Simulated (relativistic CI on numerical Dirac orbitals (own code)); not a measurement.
Line list: Electric-dipole lines, Rg³⁹⁺

Calculated at this level of theory: Dirac-Coulomb-Breit CI, orbitals from a KLI potential per configuration, model QED (radiative potential, 1s self-energy scaled to tabulated hydrogen-like ionisation energies up to Z = 110 and extrapolated), unscaled Slater integrals (own radial code, finite nucleus).

Configuration list (outside the closed core [Kr] 4d10 4f14): 5s2 5p6 5d4, 5s2 5p6 5d3 5f, 5s2 5p5 5d5, 5s2 5p6 5d3 5g, 5s2 5p6 5d3 6s, 5s2 5p5 5d4 5f, 5s 5p6 5d5, 5s2 5p6 5d2 5f 6s, 5s2 5p6 5d3 6p, 5s2 5p5 5d4 5g, 5s 5p6 5d4 5f, 5s2 5p6 5d2 5f 5g, 5s2 5p6 5d2 6s 6p, 5s2 5p6 5d3 6d, 5s2 5p6 5d3 7s, 5s2 5p6 5d2 6s2, 5s2 5p6 5d 5f 6s2, 5s2 5p6 5d 5g 6s2, 5s2 5p5 5d2 5f 6s2, 5p6 5d6, 5p5 5d7, 5p5 5d6 5f. Double excitations out of closed p, d and f shells are left out; levels of such configurations are missing from the list, as are those of other unlisted configurations, and high levels can miss mixing partners. These lack a partner that the ground configuration has and come out too high: 5s2 5p5 5d4 5g.

```tsv
λ vac (nm)	Lower	Upper	A (s⁻¹)	log gf	S velocity/length
4.5450	5s2 5p6 5d4 3F_4 [3]	5s2 5p6 5d3 5f 3G°_4 [205]	1.34e+12	0.57	0.83
4.5616	5s2 5p6 5d4 5D_2 [4]	5s2 5p6 5d3 5f 3D°_3 [206]	2.47e+12	0.73	0.84
4.5764	5s2 5p6 5d4 3F_4 [3]	5s2 5p6 5d3 5f 3G°_5 [201]	3.84e+12	1.12	0.87
4.5769	5s2 5p6 5d4 3F_3 [5]	5s2 5p6 5d3 5f 3D°_3 [206]	1.75e+12	0.58	0.83
4.5797	5s2 5p6 5d4 3F_3 [5]	5s2 5p6 5d3 5f 3G°_4 [205]	5.40e+12	1.18	0.85
4.5881	5s2 5p6 5d4 3P_0 [1]	5s2 5p6 5d3 5f 3D°_1 [81]	7.08e+12	0.83	0.82
4.5945	5s2 5p6 5d4 5D_2 [4]	5s2 5p6 5d3 5f 1D°_2 [202]	3.29e+12	0.72	0.82
4.5955	5s2 5p6 5d4 5D_2 [6]	5s2 5p6 5d3 5f 5F°_2 [302]	2.25e+12	0.55	0.84
4.5963	5s2 5p6 5d4 3F_4 [3]	5s2 5p6 5d3 5f 3H°_5 [199]	3.35e+12	1.07	0.86
4.6046	5s2 5p6 5d4 3H_5 [10]	5s2 5p6 5d3 5f 3I°_6 [311]	5.15e+12	1.33	0.88
4.6084	5s2 5p6 5d4 1I_6 [11]	5s2 5p6 5d3 5f 1K°_7 [316]	6.61e+12	1.50	0.90
4.6101	5s2 5p6 5d4 3H_4 [8]	5s2 5p6 5d3 5f 3G°_4 [304]	2.76e+12	0.90	0.83
4.6122	5s2 5p6 5d4 5D_1 [2]	5s2 5p6 5d3 5f 3D°_2 [184]	2.25e+12	0.55	0.83
4.6139	5s2 5p6 5d4 3F_3 [13]	5s2 5p6 5d3 5f 3H°_4 [320]	3.22e+12	0.97	0.86
4.6220	5s2 5p6 5d4 5D_1 [2]	5s2 5p6 5d3 5f 5P°_1 [183]	4.86e+12	0.67	0.82
4.6243	5s2 5p6 5d4 3H_4 [8]	5s2 5p6 5d3 5f 3H°_5 [300]	2.25e+12	0.90	0.86
4.6248	5s2 5p6 5d4 1I_6 [11]	5s2 5p6 5d3 5f 3I°_6 [311]	1.81e+12	0.88	0.83
4.6307	5s2 5p6 5d4 5D_2 [4]	5s2 5p6 5d3 5f 3P°_1 [196]	2.65e+12	0.41	0.81
4.6392	5s2 5p6 5d4 5D_3 [9]	5s2 5p6 5d3 5f 5F°_3 [299]	2.22e+12	0.70	0.84
4.6464	5s2 5p6 5d4 3G_4 [14]	5s2 5p6 5d3 5f 3H°_5 [314]	4.29e+12	1.18	0.84
4.6464	5s2 5p6 5d4 3F_4 [3]	5s2 5p6 5d3 5f 3F°_4 [191]	5.01e+12	1.16	0.80
4.6557	5s2 5p6 5d4 3H_5 [10]	5s2 5p6 5d3 5f 3H°_5 [300]	2.43e+12	0.94	0.82
4.6726	5s2 5p6 5d4 1D_2 [18]	5s2 5p6 5d3 5f 1F°_3 [349]	2.98e+12	0.83	0.82
4.7212	5s2 5p6 5d4 3F_4 [17]	5s2 5p6 5d3 5f 3G°_5 [323]	2.05e+12	0.88	0.85
4.7233	5s2 5p6 5d4 3F_3 [5]	5s2 5p6 5d3 5f 3D°_2 [184]	1.69e+12	0.45	0.81
4.7275	5s2 5p6 5d4 5D_4 [20]	5s2 5p6 5d3 5f 3G°_5 [373]	2.26e+12	0.92	0.88
4.7320	5s2 5p6 5d4 5D_4 [20]	5s2 5p6 5d3 5f 3G°_4 [371]	2.24e+12	0.83	0.83
4.7333	5s2 5p6 5d4 3F_2 [25]	5s2 5p6 5d3 5f 3G°_3 [383]	3.53e+12	0.92	0.85
4.7349	5s2 5p6 5d4 3H_6 [24]	5s2 5p6 5d3 5f 3I°_7 [377]	5.44e+12	1.44	0.90
4.7392	5s2 5p6 5d4 3G_5 [23]	5s2 5p6 5d3 5f 3H°_6 [376]	3.63e+12	1.20	0.89
4.7530	5s2 5p6 5d4 3F_3 [29]	5s2 5p6 5d3 5f 3G°_4 [388]	3.89e+12	1.07	0.85
4.7558	5s2 5p6 5d4 1G_4 [30]	5s2 5p6 5d3 5f 1H°_5 [389]	5.15e+12	1.28	0.86
4.7563	5s2 5p6 5d4 3D_3 [26]	5s2 5p6 5d3 5f 1G°_4 [382]	4.16e+12	1.10	0.85
4.7762	5s2 5p6 5d4 3G_5 [23]	5s2 5p6 5d3 5f 3G°_5 [373]	2.76e+12	1.02	0.82
4.7827	5s2 5p6 5d4 3F_4 [17]	5s2 5p6 5d3 5f 3D°_3 [308]	2.90e+12	0.84	0.80
4.7946	5s2 5p6 5d4 3F_4 [17]	5s2 5p6 5d3 5f 3F°_4 [306]	1.89e+12	0.77	0.80
4.8303	5s2 5p6 5d4 3H_4 [8]	5s2 5p6 5d3 5f 3G°_5 [265]	1.04e+12	0.60	0.87
4.8413	5s2 5p6 5d4 5D_2 [6]	5s2 5p6 5d3 5f 3D°_3 [258]	1.53e+12	0.58	0.84
4.8590	5s2 5p6 5d4 1I_6 [11]	5s2 5p6 5d3 5f 3H°_6 [272]	2.17e+12	1.00	0.81
4.8655	5s2 5p6 5d4 3H_4 [8]	5s2 5p6 5d3 5f 3D°_3 [258]	1.47e+12	0.56	0.81
5.1959	5s2 5p6 5d4 3F_4 [32]	5s2 5p6 5d3 5f 3G°_5 [400]	3.76e+12	1.22	0.89
5.2543	5s2 5p6 5d4 3F_4 [32]	5s2 5p6 5d3 5f 3F°_4 [394]	3.23e+12	1.08	0.80
5.2717	5s2 5p6 5d4 3F_4 [32]	5s2 5p6 5d3 5f 3D°_3 [392]	3.25e+12	0.98	0.82
5.3117	5s2 5p6 5d4 3H_6 [24]	5s2 5p6 5d3 5f 3H°_6 [322]	1.93e+12	1.02	0.82
5.4217	5s2 5p6 5d4 1I_6 [11]	5s2 5p6 5d3 5f 3G°_5 [188]	1.07e+12	0.72	0.89
```

Terms are leading LS components. Brackets give the number of a level in order of energy, since labels repeat. The list gives strong lines, with weight on those to low levels, among the lowest 400 of 10155 levels, so that lines to higher ones, which can be the strongest, are missing. Levels whose partners in the same complex of configurations lie outside the list can be far off, and so can their lines. Rates are taken at the computed energies, electric ones in the length gauge. A velocity-to-length ratio far from 1 marks an uncertain rate.

At this charge energies of transitions that change n are usually good to better than 1 %, and those within a shell (Δn = 0) to a few per cent. Terms inside the open d or f shell come out 10 to 20 % too wide with unscaled integrals.

LS names give the leading component of a level, which can be under half, so a name can repeat, a term be missing and a line seem to break the LS rules.

The run behind this needed 13 s on one thread of AMD EPYC 7R43 (Zen 3). The host was shared, so the time is rough.
